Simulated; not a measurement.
The numbers below are computed, except where a source is named.
Cf II, configuration [Rn] 5f9 7s1 7p1 (not the ground configuration). Code: a radial shooting solver on a logarithmic mesh with Libxc functionals. Model: Dirac Kohn-Sham, PBEsol, spin-unpolarised, spherical densities, point nucleus; open shells fill j = l - 1/2 first.

Normalised radial functions P(r) = r R(r) (large component), r in bohr:

```
   r/bohr * 6s1/2, o 7s1/2, + 7p3/2 (the largest magnitude, 1.04, reaches the edge; | marks zero, & curves that meet)
0.0005125                             +&
0.0008348                             +o*
  0.00136                             +o *
 0.002233                             +o *
 0.003638                             +o  *
 0.005927                             +o  *
 0.009655                             |&*
  0.01573                            *o+
  0.02583                        *  o |+
  0.04208                         * o |+
  0.06854                            +|o  *
   0.1117                           + | o    *
   0.1819                      *   o  |+
   0.2963                         *  o| +
   0.4866                          +  |    o         *
   0.7927                  *     o    +
    1.291  *                     o    |      +
    2.104                   *        +|          o
    3.427                +           *|               o
    5.628                  +          *     o
    9.168                          +  &
    14.94                             &
```

6s1/2: eigenvalue -68.728 eV, 5 radial nodes at r = 0.0136, 0.0571, 0.147, 0.322, 0.689 bohr, <r> = 1.29 bohr, 90 % of the charge inside 1.83 bohr. 7s1/2: eigenvalue -11.442 eV, 6 radial nodes at r = 0.0136, 0.0571, 0.147, 0.320, 0.670, 1.53 bohr, <r> = 3.35 bohr, 90 % of the charge inside 4.82 bohr. 7p3/2 (empty): eigenvalue -6.090 eV, 5 radial nodes at r = 0.0575, 0.161, 0.364, 0.798, 2.04 bohr, <r> = 4.69 bohr, 90 % of the charge inside 6.75 bohr.

Timing: the calculation behind this took 0.3 s of wall time on one thread (processor not recorded).
